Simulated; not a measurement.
Reactions of CH₈FNSi₂, SMILES `NC(F)([SiH3])[SiH3]`.

Gas-phase electronic energies from the program, PBE0-D4/def2-TZVP geometries. CCSD(T)/CBS is the MP2 limit (def2-TZVPP, def2-QZVPP) plus CCSD(T) − MP2 in def2-TZVPP, frozen cores. This one scheme is used for every species, atoms too. No spin–orbit coupling; open shells (•) take unrestricted orbitals. Spin–orbit coupling would lower the free atoms: a little for C, F, Si. One conformer a species, not always the lowest.

(1) Order these by ΔE at CCSD(T)/CBS, lowest first. (An estimate is asked.)
A. `NC(F)([SiH3])[SiH3]` + `[OH][Al]([F])[SH]` → `[OH][Al]([F])[SiH3]` + `NC(F)([SiH3])S`
B. `NC(F)([SiH3])[SiH3]` + H–F → `NC(F)(F)[SiH3]` + SiH₄
C. `NC(F)([SiH3])[SiH3]` + H₂S → `NC(F)([SiH3])S` + SiH₄
D. `NC(F)([SiH3])[SiH3]` → `NC(F)[SiH3]` + `[SiH2]`
E. `NC(F)([SiH3])[SiH3]` → `C[SiH](F)N[SiH3]`
F. `NC(F)([SiH3])[SiH3]` → `FCN[SiH2][SiH3]`
G. `NC(F)([SiH3])[SiH3]` + `C=C(O)F` → `C=C(F)O[SiH3]` + `NC(F)[SiH3]`
H. `NC(F)([SiH3])[SiH3]` → C• + F• + 8 H• + N• + 2 Si•

Largest T1 diagnostic: 0.014, for `[SiH2]`.

Results:

(1) E (-436.6 kJ/mol), G (-104.0 kJ/mol), F (-83.7 kJ/mol), C (+24.0 kJ/mol), B (+41.5 kJ/mol), A (+122.5 kJ/mol), D (+216.8 kJ/mol), H (+4226.0 kJ/mol).

Wall-clock times of runs on species here (2 to 13 atoms): PBE0-D4/def2-TZVPP single point (14 runs), 0.15 to 4.8 s each; CCSD(T)/def2-TZVPP single point (14 runs), 0.25 s to 5.8 min each. They ran on 2 to 4 threads of various Arm Neoverse and Intel Xeon processors (where recorded). Some hosts were shared, and the program was a development build.
